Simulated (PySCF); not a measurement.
## Removing the step error of a finite difference

System: C$_{2}$H$_{7}$BFNSe (SMILES CN(C)B(F)[SeH]), singlet, at a GFN2-xTB geometry, atoms displaced at random by about 0.08 Å a coordinate. Level: PySCF with HF/STO-3G, gradient. Sums are taken with unrounded values, so a last digit can differ.

Central differences of the energy along x of atom 11 gave a gradient component of 0.083195 Eh/bohr at step 0.05 and 0.081877 Eh/bohr at step 0.2 (atomic units).

### Question
Extrapolate to zero step.

### Answer
The leading error of a symmetric difference goes as h², so A(h) = A0 + c h². Then c = (0.081877 - (0.083195))/(0.2² - 0.05²) = -0.0352 (atomic units) and A0 = 0.083195 - c × 0.05² = 0.083283 Eh/bohr. The analytic value from the same program and level is 0.083284 Eh/bohr: the smaller step missed it by -0.000089, the extrapolation by -0.000001.
